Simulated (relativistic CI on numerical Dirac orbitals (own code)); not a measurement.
Computed by Dirac-Coulomb-Breit CI, orbitals from a KLI potential per configuration, QED by a radiative potential, unscaled Slater integrals (own radial code, finite nucleus).

CI space (outside the closed core [Kr] 4d10): 4f14.5s2.5p6.5d9, 4f14.5s2.5p6.5d8.5f, 4f14.5s2.5p5.5d10, 4f14.5s2.5p6.5d8.6s, 4f14.5s2.5p6.5d8.5g, 4f14.5s2.5p5.5d9.5f, 4f14.5s.5p6.5d10, 4f14.5s2.5p6.5d7.5f.6s, 4f14.5s2.5p6.5d8.6p, 4f14.5s2.5p5.5d9.5g, 4f14.5s.5p6.5d9.5f, 4f14.5s2.5p6.5d7.6s.6p, 4f14.5s2.5p6.5d7.5f.5g, 4f14.5s2.5p5.5d9.6s, 4f14.5s2.5p6.5d8.6f, 4f14.5s2.5p6.5d8.7p, 4f13.5s2.5p6.5d10, 4f14.5p6.5d10.5f, 4f14.5p6.5d10.6p, 4f14.5s2.5p6.5d7.6s2, 4f14.5s2.5p6.5d6.5f.6s2, 4f14.5s2.5p6.5d6.5g.6s2, 4f14.5s2.5p5.5d7.5f.6s2, 4f14.5p6.5d10.6s, 4f14.5p5.5d10.5f.6s, 4f14.5p6.5d10.5g, 4f14.5p5.5d10.5f.5g, 4f14.5p6.5d9.6s2, 4f14.5p6.5d8.5f.6s2, 4f14.5p5.5d10.6s2, 4f14.5p6.5d8.5g.6s2, 4f14.5p5.5d9.5f.6s2. Double excitations out of closed p, d and f shells are left out; levels of such configurations are missing from the list, as are those of other unlisted configurations, and high levels can miss mixing partners.

At this charge energies of transitions that change n are usually good to better than 1 %, and those within a shell (Δn = 0) to a few per cent.

Outline of the computed level scheme of Lv XL. Lowest level of each configuration: 4f14.5s2.5p6.5d9 2D_5/2 at 0.000 eV; 4f14.5s2.5p6.5d8.5f 4D°_5/2 at 215.521 eV; 4f14.5s2.5p5.5d10 2P°_3/2 at 226.786 eV; 4f14.5s2.5p6.5d8.6s 4F_9/2 at 273.085 eV.

Some strong electric-dipole decays among the lowest 45 levels: 4f14.5s2.5p6.5d8.5f 2F°_5/2 → 4f14.5s2.5p6.5d9 2D_5/2 (8.1e+11 s⁻¹); 4f14.5s2.5p6.5d8.5f 2G°_7/2 → 4f14.5s2.5p6.5d9 2D_5/2 (7.7e+11 s⁻¹); 4f14.5s2.5p6.5d8.5f 2D°_3/2 → 4f14.5s2.5p6.5d9 2D_5/2 (6.0e+11 s⁻¹); 4f14.5s2.5p6.5d8.5f 4G°_5/2 → 4f14.5s2.5p6.5d9 2D_5/2 (1.0e+10 s⁻¹); 4f14.5s2.5p6.5d8.5f 2F°_7/2 → 4f14.5s2.5p6.5d9 2D_5/2 (1.0e+10 s⁻¹); 4f14.5s2.5p6.5d8.5f 4H°_7/2 → 4f14.5s2.5p6.5d9 2D_5/2 (7.8e+09 s⁻¹); 4f14.5s2.5p5.5d10 2P°_3/2 → 4f14.5s2.5p6.5d9 2D_3/2 (6.6e+09 s⁻¹); 4f14.5s2.5p6.5d8.5f 4D°_3/2 → 4f14.5s2.5p6.5d9 2D_5/2 (6.3e+09 s⁻¹).

LS names give the leading component of a level, which can be under half, so a name can repeat, a term be missing and a line seem to break the LS rules.

The calculation behind this took 13 s of wall time on one thread of Intel Xeon Platinum 8375C (Ice Lake). The host was shared, so the time is rough.
